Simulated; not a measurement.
Rh I, 45 electrons, occupied as [Kr] 4d8 5s1 (the NIST ground configuration).

All-electron calculation, scalar-relativistic Kohn-Sham, PBE, spin-polarised, spherical densities, finite nucleus; open shells are filled with parallel spins first (spin-orbit coupling, left out, can overturn this in heavy ions); Fermi nuclear charge, rms radius 4.4945 fm. Program: a radial shooting solver on a logarithmic mesh with Libxc functionals.

Energy parts (eV):
total: -130181.163
kinetic: 134817.911
electron-nucleus: -314229.771
Hartree: 53000.577
exchange-correlation: -3769.881

Orbitals (lengths in bohr, moments of r in powers of bohr):
orbital  occ.  eigenvalue (eV)   <1/r>      <r>
1s up       1        -23037.78   47.05  0.03263
1s down     1        -23037.76   47.05  0.03263
2s up       1        -3339.947   10.65   0.1419
2s down     1        -3339.658   10.65   0.1419
2p up       3        -2993.272   10.32   0.1237
2p down     3        -2993.052   10.32   0.1237
3s up       1        -596.7570   3.710   0.3907
3s down     1        -596.5999   3.710   0.3906
3p up       3        -482.7911   3.534   0.3905
3p down     3        -482.6131   3.534   0.3905
3d up       5        -300.5865   3.307   0.3704
3d down     5        -300.3169   3.307   0.3703
4s up       1         -82.9672   1.399   0.9811
4s down     1         -81.6854   1.402   0.9793
4p up       3         -50.9359   1.249    1.083
4p down     3         -49.5683   1.253    1.081
4d up       5          -6.5202  0.8642    1.589
4d down     3          -5.0156  0.8639    1.598
5s up       1          -4.7615  0.3956    3.239
5s down     0          -3.5422  0.3806    3.373

The highest occupied level is 5s up at -4.762 eV. The spin density at the nucleus is 13.43 e/bohr^3 (1s 0.05, 2s -0.52, 3s 0.24, 4s -1.17, 5s 14.83).

Run on one thread of a shared host, so times are rough (Arm Neoverse N1): 0.28 s of CPU time, 0.28 s wall, 15 iterations on 2437 mesh points.
